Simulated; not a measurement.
Program: an electronic-structure code.

Input file:

```yaml
crystal:
  lattice:
    - [0.0, 5.43, 5.43]
    - [5.43, 0.0, 5.43]
    - [5.43, 5.43, 0.0]
  atoms:
    - { symbol: Si, position: [0.00035815, 0.00229759, -0.00139313] }
    - { symbol: Si, position: [0.1247863, 0.12481651, 0.12486777] }
    - { symbol: Si, position: [-0.00338006, 0.00091473, 0.50120264] }
    - { symbol: Si, position: [0.12488372, 0.12479104, 0.62538356] }
    - { symbol: Si, position: [0.00031999, 0.49794311, -0.00141667] }
    - { symbol: Si, position: [0.12650127, 0.624029, 0.12466834] }
    - { symbol: Si, position: [0.00032776, 0.49794784, 0.50300601] }
    - { symbol: Si, position: [0.12428454, 0.6245131, 0.62554109] }
    - { symbol: Si, position: [0.50064612, -0.00054252, 7.302e-05] }
    - { symbol: Si, position: [0.62729646, 0.12506439, 0.12382944] }
    - { symbol: Si, position: [0.50077223, -0.00041696, 0.49988578] }
    - { symbol: Si, position: [0.62242608, 0.12689911, 0.6254735] }
    - { symbol: Si, position: [0.50506258, 0.49784268, -0.00151724] }
    - { symbol: Si, position: [0.62743769, 0.62337567, 0.12325307] }
    - { symbol: Si, position: [0.4999862, 0.50173292, 0.49910909] }
    - { symbol: Si, position: [0.62741542, 0.62346924, 0.62578892] }
    - { symbol: F, position: [0.37986933, 0.87164107, 0.37400821] }
total_charge: -1
basis:
  ecutwfc: 420.0
kpoints:
  mp_grid: { grid: [2, 2, 2] }
hamiltonian:
  xc: pbesol
  pseudopotentials: { kind: paw, paw: { folder: soft_1 } }
scf:
  occupations: { method: gaussian, width: 0.05 }
  lower_state_search: "off"
  max_iter: 3
neb:
  images: 3
  f_tol: 0.05
  max_iterations: 8
  order_check: false
  final_atoms:
    - { symbol: Si, position: [-0.00019041, 0.00013607, -0.00012967] }
    - { symbol: Si, position: [0.12447863, 0.12534434, 0.12454479] }
    - { symbol: Si, position: [-0.00129887, -0.00031299, 0.50050625] }
    - { symbol: Si, position: [0.12434153, 0.12520827, 0.62534639] }
    - { symbol: Si, position: [-0.00132449, 0.50132284, -0.00125818] }
    - { symbol: Si, position: [0.1245337, 0.6255714, 0.12459978] }
    - { symbol: Si, position: [-0.0013062, 0.50121401, 0.5005517] }
    - { symbol: Si, position: [0.12122698, 0.62661718, 0.62568454] }
    - { symbol: Si, position: [0.50043998, -0.00031277, -0.00123218] }
    - { symbol: Si, position: [0.62528606, 0.12520629, 0.12440586] }
    - { symbol: Si, position: [0.50033417, -0.00029764, 0.50040013] }
    - { symbol: Si, position: [0.62561734, 0.12224293, 0.62568178] }
    - { symbol: Si, position: [0.50048547, 0.50121337, -0.00123954] }
    - { symbol: Si, position: [0.62562071, 0.62661758, 0.12128992] }
    - { symbol: Si, position: [0.49951866, 0.50052988, 0.4995799] }
    - { symbol: Si, position: [0.62562079, 0.62660709, 0.62568527] }
    - { symbol: F, position: [0.24938899, 1.25071461, 0.24944885] }
```

Command:

```bash
$ dft run input.yaml --threads 1 --pin off --max-ram 3072MiB --backend cpu --events-out ev --progress --plain --runs-dir out
```

What does the program answer?

The run did not converge.

```
[...]
Error: did not converge after 3 iterations: dr2 = 1.78e1 (threshold 1.00e-7), under the density mixer `msr1`, which `scf.mixing.algorithm: auto` chose by the deck's other keys (type `scf.mixing.algorithm: msr1` to keep it); raise `scf.max_iter`, which need not help a stalled SCF, or adjust the mixing (`scf.mixing`) or, under a smearing, its width (`scf.occupations.width`, in either direction: another width is another result); this run sums exchange and correlation on more points than the dense …
```

The run behind this (17 atoms in its input, 3 SCF iterations) lasted 11 s of wall time on one thread of Intel Xeon at 2.5 GHz (Skylake/Cascade Lake), with a peak memory of 0.51 GiB. The host was shared, and the program was a development build.
